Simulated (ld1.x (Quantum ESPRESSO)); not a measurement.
**Building the TM potential for gallium (Ga) (LDA (PZ), scalar-relativistic).**

- Element: Ga (Z = 31)
- Generator: ld1.x (Quantum ESPRESSO) 7.5
- Type: norm-conserving Troullier–Martins (Kleinman–Bylander form)
- Functional: LDA (PZ)
- Relativity: scalar-relativistic
- Frozen core: [Ne]
- Valence charge: 21
- Reference configuration: 3s2 3p6 3d10 4s2 4p0.5 (charge +0.5)
- Partial waves: 3p (bound): rc 1.10 bohr; 3d (bound): rc 0.60 bohr; 3s (bound): rc 0.95 bohr
- Local potential: the s channel
- Core correction: none

Occupied shells without a wave of their own: 4p, 4s. They enter only through the test configuration that unscreens the potential.

**Question.** Does the potential have ghost states?

**Answer.** No extra level below or beside the all-electron valence levels (p, d, s, f tested).

Its largest configuration-test error is -1256 meV (3s2 3p6 3d10 4s1 4p0), which is poor. 6 of 9 tests not solved or not reliable. Not counted: 3s2 3p6 3d10 4s0 4p3 (solver errors, printed error -1.5 eV).

The run behind this took 4.1 s of wall time on one thread (processor not recorded).
